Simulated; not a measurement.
Calculated with an electronic-structure code (gas phase, PBE0-D4/def2-TZVP geometries, no zero-point term in ΔE). CCSD(T)/CBS is the MP2 limit (def2-TZVPP, def2-QZVPP) plus CCSD(T) − MP2 in def2-TZVPP, frozen cores. Functionals use def2-TZVPP. B3LYP here is the variant with VWN-RPA as its local correlation; programs differ in this. One conformer a species, not always the lowest.

Reaction (ligand exchange at the Si–C bond): `O=C(O)C[SiH2]F` + CH₃NH₂ → `CN[SiH2]F` + `CC(=O)O`

Q: Is it downhill or uphill in electronic energy at CCSD(T)/CBS, and by how much? (Estimate.)

A: The calculation gave: Downhill: ΔE = -0.77 eV.

Q: What do these levels give: PBE0-D4, B3LYP-D4, MP2/def2-TZVPP, CCSD/def2-TZVPP, SCS-MP2/def2-QZVPP, HF/CBS(def2)? (Estimate.)

A: Computed: PBE0-D4 -0.74, B3LYP-D4 -0.80, MP2/def2-TZVPP -0.79, CCSD/def2-TZVPP -0.77, SCS-MP2/def2-QZVPP -0.81, HF/CBS(def2) -0.87 eV.

Largest T1 diagnostic among the species: 0.015.

In def2-TZVPP, CCSD(T) changes the Hartree–Fock value by +0.10 eV (the triples alone add +0.01 eV) and MP2 changes it by +0.07 eV.

Wall-clock times of runs on species here: PBE0-D4/def2-TZVP vibrational analysis (3 runs), 25 s to 3.2 min each. They ran on 2 threads of AMD EPYC 7R13 (where recorded). Some shared hosts; development build.
